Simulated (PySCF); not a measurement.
Two structures of CH4BCl2F, singlet, reached by relaxing down either side of one saddle point (PBE0-D4/def2-TZVP). Energies are electronic, without zero-point energy. Program: PySCF 2.14 with density fitting (its default auxiliary sets; JK sets also for MP2 and CCSD(T)). Basis: def2-TZVPP and def2-QZVPP. Cores are frozen in the correlated methods. Extrapolation: Hartree–Fock as exp(−7.88 √X), correlation as X^−2.97. First:

```json
{"atom": "B1", "x (Å)": "0.2824", "y (Å)": "1.4793", "z (Å)": "-1.2704"}
{"atom": "F2", "x (Å)": "1.3751", "y (Å)": "0.8730", "z (Å)": "-1.6659"}
{"atom": "Cl3", "x (Å)": "-1.2233", "y (Å)": "1.1198", "z (Å)": "-2.0622"}
{"atom": "Cl4", "x (Å)": "0.3737", "y (Å)": "2.6348", "z (Å)": "0.0255"}
{"atom": "H5", "x (Å)": "0.6348", "y (Å)": "-1.0839", "z (Å)": "0.3219"}
{"atom": "C6", "x (Å)": "-0.1756", "y (Å)": "-1.2121", "z (Å)": "1.0395"}
{"atom": "H7", "x (Å)": "-0.8776", "y (Å)": "-0.3815", "z (Å)": "0.9660"}
{"atom": "H8", "x (Å)": "0.2388", "y (Å)": "-1.2455", "z (Å)": "2.0466"}
{"atom": "H9", "x (Å)": "-0.6978", "y (Å)": "-2.1444", "z (Å)": "0.8278"}
```

Second:

```json
{"atom": "B1", "x (Å)": "-0.2366", "y (Å)": "0.8683", "z (Å)": "-0.4301"}
{"atom": "F2", "x (Å)": "1.8994", "y (Å)": "-1.0895", "z (Å)": "-0.7293"}
{"atom": "Cl3", "x (Å)": "-0.7739", "y (Å)": "0.7025", "z (Å)": "-2.0882"}
{"atom": "Cl4", "x (Å)": "0.8621", "y (Å)": "2.1792", "z (Å)": "-0.0554"}
{"atom": "H5", "x (Å)": "1.9066", "y (Å)": "-1.8392", "z (Å)": "-0.1943"}
{"atom": "C6", "x (Å)": "-0.8005", "y (Å)": "-0.0486", "z (Å)": "0.6899"}
{"atom": "H7", "x (Å)": "-1.7106", "y (Å)": "0.4210", "z (Å)": "1.0839"}
{"atom": "H8", "x (Å)": "-0.1098", "y (Å)": "-0.1511", "z (Å)": "1.5282"}
{"atom": "H9", "x (Å)": "-1.0892", "y (Å)": "-1.0314", "z (Å)": "0.3149"}
```

(1) Which bonds change from the first to the second?

(2) Give the saddle point's structure and its height above each. (An estimate is asked for; the value comes from the calculation.)

T1 diagnostic: at most 0.011. The start structure is not quite a true minimum (one mode of 42i cm⁻¹). The end structure is not quite a true minimum (one mode of 89i cm⁻¹).

Results:

(1) BCl₂F ([F][B]([Cl])[Cl]) + CH₄ → CH₃BCl₂ ([CH3][B]([Cl])[Cl]) + HF; bonds formed: B1–C6, F2–H5; bonds broken: B1–F2, H5–C6.

(2) By the calculation: 59.30 kcal/mol above the first and 31.02 kcal/mol above the second (CCSD(T) at an estimated basis limit (MP2 extrapolated from triple and quadruple zeta, plus CCSD(T) − MP2 in triple zeta)).
B1  (0.061, 0.650, -0.521)
F2  (1.406, -0.027, -1.063)
Cl3  (-1.132, 0.664, -1.841)
Cl4  (0.481, 2.194, 0.256)
H5  (0.835, -0.575, -0.225)
C6  (-0.266, -0.586, 0.634)
H7  (-1.180, -0.089, 0.966)
H8  (0.373, -0.659, 1.518)
H9  (-0.577, -1.572, 0.276)
(Å)

Labels in which every atom is bracketed show which atoms are joined, not bond orders.

For scale, one of the runs: CCSD(T)/def2-TZVPP, 233 basis functions, launched by `OMP_NUM_THREADS=4 python run.py`. The run took 24 min on 4 CPU threads of an Intel Xeon (shared host), with 4.8 GiB of host memory at its peak.
